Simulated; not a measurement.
C9H8N2S, SMILES Cc1ccsc1-c1cncnc1. Atoms are numbered in the order given.

```xyz
20

C     -1.6711    -2.1407    -0.1912
C     -1.7339    -0.6448    -0.0508
C     -2.9690     0.0693     0.0739
C     -2.8093     1.4221     0.2263
S     -1.1440     1.8698     0.2218
C     -0.6402     0.2066     0.0123
C      0.7875    -0.1099    -0.0576
C      1.7480     0.5576     0.7276
N      3.0477     0.2811     0.6689
C      3.4174    -0.6851    -0.1751
N      2.6099    -1.3827    -0.9754
C      1.3119    -1.0892    -0.9224
H     -2.5172    -2.6122     0.3314
H     -1.7273    -2.4551    -1.2474
H     -0.7416    -2.5535     0.2267
H     -3.9440    -0.4208     0.0585
H     -3.5809     2.1820     0.3388
H      1.4342     1.3384     1.4311
H      4.4864    -0.9244    -0.2175
H      0.6532    -1.6348    -1.6052
```

Geometry: B3LYP-D3(BJ)/def2-SVP. This is a generated structure with no PubChem entry under its InChIKey; it may be hypothetical. The values are those of a single conformer.

Two levels are set side by side: PBE-D3(BJ)/def2-SVP and B3LYP-D3(BJ)/def2-SVP. Each level has its own optimised geometry; the coordinates shown are those of the second. Differences are taken from unrounded values.

```
quantity              B3LYP-D3(BJ)  PBE-D3(BJ)  PBE-D3(BJ) minus B3LYP-D3(BJ)
--------------------  ------------  ----------  -----------------------------
mean bond length (Å)         1.312       1.319                          0.007
bond C1–C2 (Å)               1.504       1.504                          0.001
bond C2–C3 (Å)               1.432       1.432                          0.000
bond C2–C6 (Å)               1.388       1.400                          0.013
bond C3–C4 (Å)               1.371       1.381                          0.010
bond C4–S5 (Å)               1.724       1.725                          0.001
bond S5–C6 (Å)               1.750       1.754                          0.004
bond C6–C7 (Å)               1.464       1.462                         -0.002
bond C7–C8 (Å)               1.409       1.418                          0.009
bond C7–C12 (Å)              1.408       1.417                          0.009
bond C8–N9 (Å)               1.330       1.336                          0.006
bond N9–C10 (Å)              1.335       1.343                          0.008
bond C10–N11 (Å)             1.334       1.342                          0.008
bond N11–C12 (Å)             1.332       1.339                          0.007
bond C1–H13 (Å)              1.101       1.108                          0.007
bond C1–H14 (Å)              1.104       1.111                          0.008
bond C1–H15 (Å)              1.100       1.107                          0.008
```

Exact exchange shortens and stiffens bonds; PBE has none. Differences between two approximate levels are no errors against the true value.
